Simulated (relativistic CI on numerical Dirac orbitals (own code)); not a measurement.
## Radial parameters of At⁷⁺

Method of calculation: Dirac-Coulomb-Breit CI, separate exchange-only KLI orbitals for each configuration, model QED, unscaled Slater integrals (own radial code, finite nucleus).

Slater integrals F^k, G^k are unscaled and averaged over j, outside the closed core [Kr] 4d10 4f14 5s2; ζ comes from projecting the Hamiltonian with its Breit term on Σ l·s of the shell.

- 5p⁶5d⁹6s: ζ(5d) = 12958, G^2(5d,6s) = 26798 cm⁻¹; <r>(5d) = 1.075, <r^2>(5d) = 1.31, <r>(6s) = 1.685, <r^2>(6s) = 3.149 (bohr units).
- 5p⁶5d⁹5f: ζ(5d) = 12961, F^2(5d,5f) = 63454, F^4(5d,5f) = 39677, G^1(5d,5f) = 71114, G^3(5d,5f) = 43745, G^5(5d,5f) = 31087, ζ(5f) = 311.19 cm⁻¹; <r>(5d) = 1.075, <r^2>(5d) = 1.309, <r>(5f) = 1.682, <r^2>(5f) = 3.262 (bohr units).
- 5p⁶5d⁹6p: ζ(5d) = 13127, F^2(5d,6p) = 44524, G^1(5d,6p) = 15663, G^3(5d,6p) = 14539, ζ(6p) = 31987 cm⁻¹; <r>(5d) = 1.072, <r^2>(5d) = 1.302, <r>(6p) = 1.945, <r^2>(6p) = 4.206 (bohr units).

In this model ζ of a weakly bound d, f or g electron outside closed shells comes out too small, for d by up to a factor of two or three and at times with the wrong sign; that of an outer p electron is too small as well.

Averages of the first 10 configurations, taken without configuration mixing, which lowers the lowest level and can move excited configurations by several eV; other configurations of the list can lie among them:

```csv
Configuration,Parity,States,Average energy above the lowest level (eV)
5p⁶5d¹⁰,even,1,0.0
5p⁶5d⁹6s,even,20,31.6
5p⁶5d⁹5f,odd,140,67.6
5p⁶5d⁹6p,odd,60,50.0
5p⁶5d⁹5g,even,180,96.5
5p⁶5d⁹6d,even,100,72.0
5p⁶5d⁹7s,even,20,77.6
5p⁶5d⁹7p,odd,60,85.1
5p⁵5d¹⁰5f,even,84,157.3
5p⁶5d⁹6f,odd,140,92.7
```

The run behind this took 1.1 s of wall time on one thread of Arm Neoverse V2. The host was shared with other jobs, which can slow a run.
